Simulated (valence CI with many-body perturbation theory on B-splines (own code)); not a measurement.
**Mt59+: key properties**

Computed by configuration interaction combined with many-body perturbation theory (CI+MBPT): four valence electrons over a frozen Dirac-Fock core [Kr] 4d10, radial functions for each j: 8 s, 8 p, 9 d, 9 f, 6 g, 3 h, 2 i, with the one-electron correlation potential Σ1, the two-electron term Σ2, the three-electron term Σ3, Breit, model QED; selected CI, second order for the rest, scaled by the run's own slope (own B-spline code, finite nucleus).

No measured spectrum was set against this ion. As an estimate, large intervals hold to a few tenths of a per cent, small ones and those within an open d or f shell to about a per cent. Only levels of the ground parity were solved; by the run's estimate the other parity begins above the list, which can be wrong where configurations are misplaced. The start configuration was taken from a lighter ion of the sequence.

Levels are named by their leading jj configuration (3d3/2^4 stands for four electrons in 3d with j = 3/2), which in mixed levels can hold well under half, so a name can repeat and another be missing.

Rates and lifetimes use the calculated energies. Strong lines usually hold to 10 to 20 %, long lifetimes can be off by a factor of two.

Q: What is the ground level?

A: (4f5/2^4) J=4, composition 41 % 4f⁴ ³H + 34 % 4f⁴ ⁵I + 11 % 4f⁴ ¹G, g = 0.793.

Q: How well does LS coupling describe the low levels?

A: Among the lowest 20 levels the leading LS term, summed over configurations, holds 39 % on average. For single configurations the figures are 39 % in LS and 97 % in jj coupling. Terms mix most in the J = 4 level at 469360 cm⁻¹, where the leading one holds 23 %.

Q: Name the longest-lived excited levels whose lifetime is computed, and their main decay.

A: (4f5/2^4) J=2 at 56679 cm⁻¹ lives 24.0 s, mostly by E2 to (4f5/2^4) J=4; (4f5/2^3 4f7/2) J=8 at 331230 cm⁻¹ lives 1.61 s, mostly by M1 to (4f5/2^3 4f7/2) J=7; (4f5/2^3 4f7/2) J=7 at 326760 cm⁻¹ lives 275 ms, mostly by M1 to (4f5/2^3 4f7/2) J=6.

Q: What is the ionisation energy?

A: 3694.4 eV.

The run behind this took 3.4 min on one thread of Intel Xeon at 2.3 GHz. The host was shared with other jobs, which can slow a run.
